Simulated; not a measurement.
Results of a calculation; reference values are marked as such.
Species: neutral americium. Configuration: [Rn] 5f7 7s2. Level of theory: scalar-relativistic Kohn-Sham, LDA (Slater exchange, Perdew-Wang correlation), spin-unpolarised, spherical densities, point nucleus (a radial shooting solver on a logarithmic mesh with Libxc functionals).

Local quantities along the radius. ELF = 1/(1 + alpha^2) is the electron localisation function; alpha = (tau - tau_W)/tau_unif compares the Pauli kinetic energy density with that of the uniform gas. tau is taken from the large components.

```
   r/bohr * ELF (the largest magnitude, 0.999, reaches the edge; | marks zero)
 0.001635 |                                                      *
 0.002251 |                                                      *
   0.0031 |                                                      *
  0.00427 |                                                      *
  0.00588 |                                                     *
 0.008097 |                                                  *
  0.01124 |                                      *
  0.01548 |                     *
  0.02132 |                   *
  0.02936 |                                  *
  0.04043 |                                        *
  0.05568 |                            *
  0.07667 |                   *
   0.1064 |                                   *
   0.1466 |                               *
   0.2019 |                 *
    0.278 |                                     *
   0.3828 |                              *
   0.5272 |                 *
   0.7318 |                                  *
    1.008 |                       *
    1.388 |                         *
    1.911 |                         *
    2.632 |          *
    3.625 |            *
    5.032 |                                   *
    6.929 |                                     *
    9.543 |         *
    13.14 *
```

On this mesh the ELF has minima near r = 0.018, 0.077, 0.20, 0.53, 1.2, 3.1 bohr, which separate the shells, and maxima near 0.040 (0.74), 0.12 (0.70), 0.33 (0.70), 0.73 (0.64), 1.6 (0.53), 5.9 (0.74).

Self-consistent cycle (total energy in hartree, residual of the potential): 1: -30374.28558, 1e+01; 2: -30376.73490, 6e+00; 3: -30375.88642, 1e+00; 4: -30375.48817, 3e-01; 5: -30375.47958, 9e-02; 6: -30375.48714, 3e-02; 7: -30375.48802, 5e-03; 8: -30375.48807, 2e-03; 9: -30375.48807, 4e-04; 10: -30375.48807, 9e-05; 11: -30375.48807, 6e-06; 12: -30375.48807, 1e-07; 13: -30375.48807, 6e-08; 14: -30375.48807, 3e-08; 15: -30375.48807, 4e-09.

Cost: the run behind this took 0.21 s (wall time) on one thread of Arm Neoverse V2. The host was shared with other jobs.
